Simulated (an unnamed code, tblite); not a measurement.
Cost and result up the ladder for cis-Pt(CN)2(PF3)2 (P₂PtC₂N₂F₆) (13 atoms). Total charge 0; singlet. Geometry: PBE-D4/def2-SVP.

```xyz
13

Pt    0.4960   -0.1005   -0.1975
C     1.6230    0.6639   -1.6589
N     2.2482    1.1467   -2.5305
C     1.9603   -1.3896    0.2315
N     2.7931   -2.1677    0.5226
P    -0.6180   -1.1126    1.5062
F    -0.8678   -2.6717    1.3674
F    -2.0907   -0.6233    1.8684
F     0.0591   -1.0518    2.9385
P    -1.0365    1.4480   -0.8472
F    -0.5846    2.9664   -0.7916
F    -2.4236    1.5391   -0.0680
F    -1.5585    1.3531   -2.3410
```

The unnamed code on 6 threads of Intel Xeon on a shared host; xTB runs through tblite. Times are rough, summed over both states, and most runs start from the orbitals of an earlier one. PBE0-D4/def2-TZVP serves as the yardstick here, not as an exact answer. The other state is a doublet.

In the def2 sets Pt takes a core potential; there is no spin–orbit coupling. The xTB rows come from tblite.

Raw xTB energies of ions are shifted by several eV.

| level | functions | vertical IE (eV) | difference from PBE0-D4/def2-TZVP (eV) |
| --- | --- | --- | --- |
| GFN2-xTB | 67 | 14.32 | 3.29 |
| PBE-D4/def2-TZVP | 424 | 10.63 | -0.39 |
| r2SCAN-D4/def2-TZVP (with forces) | 424 | 10.76 | -0.27 |
| GFN1-xTB | 67 | 15.95 | 4.92 |
| PBE0-D4/def2-TZVP | 424 | 11.03 | 0.00 |

Q: Estimate how long each takes.

A: PBE-D4/def2-TZVP 73 s; r2SCAN-D4/def2-TZVP (with forces) 2.1 min; PBE0-D4/def2-TZVP 3 min. On shared hardware such times vary by a factor of up to 3.
